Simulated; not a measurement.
C2H9BOSi, SMILES `CBO[SiH2]C`. Charge 0, multiplicity 1.

Z-matrix (Å, degrees):
```
C
B 1 1.561
H 1 1.096 2 110.1
H 1 1.091 2 113.7 3 -122.5
H 1 1.096 2 109.9 3 115.4
O 2 1.354 1 120.7 3 122.9
H 2 1.209 1 121.0 3 -57.0
Si 6 1.658 2 132.4 1 -180.0
C 8 1.857 6 109.1 2 120.0
H 8 1.488 6 109.4 2 -1.7
H 8 1.486 6 107.1 2 -120.1
H 9 1.093 8 110.3 6 177.4
H 9 1.092 8 110.8 6 57.7
H 9 1.092 8 111.0 6 -62.8
```

Q: What are the harmonic wavenumbers in cm⁻¹ at PBE0-D4/def2-TZVP (finite differences of forces, unscaled)? (Best estimate.)

A: The calculation gave: 43, 85, 97, 132, 175, 253, 361, 503, 650, 658, 718, 740, 768, 880, 889, 937, 963, 990, 1025, 1156, 1279, 1309, 1389, 1445, 1449, 1451, 1464, 2212, 2226, 2528, 3034, 3051, 3092, 3135, 3137, 3142.

Q: Is this a minimum?

A: Yes, all 36 modes are real.

Q: Give the ideal-gas thermochemistry at 298.15 K and 1 bar (rigid rotor, harmonic oscillator; point group C1, symmetry number 1).

A: Zero-point energy 283.3 kJ/mol; H(298) − E = 307.9 kJ/mol; entropy 375.4 J/(mol·K), of which translation 164.7, rotation 112.0, vibration 98.7; G(298) − E = 196.0 kJ/mol. Modes under 100 cm⁻¹ are hindered rotations or soft bends, so the harmonic entropy is rough.

Q: And at 400, 500, 600, 800 and 1000 K?

A: 
| T (K) | H − E (kJ/mol) | S (J/mol/K) | G − E (kJ/mol) |
| --- | --- | --- | --- |
| 400 | 322.2 | 416.3 | 155.6 |
| 500 | 338.8 | 453.3 | 112.1 |
| 600 | 357.6 | 487.5 | 65.1 |
| 800 | 400.3 | 548.8 | -38.7 |
| 1000 | 448.4 | 602.3 | -153.9 |

Wall-clock times of runs on this molecule (14 atoms): PBE0-D4/def2-TZVP relaxation, 38 s; PBE0-D4/def2-TZVP vibrational analysis, 3.5 min. They ran on 4 threads of Intel Xeon Platinum 8259CL. The hosts were shared, and the program was a development build.
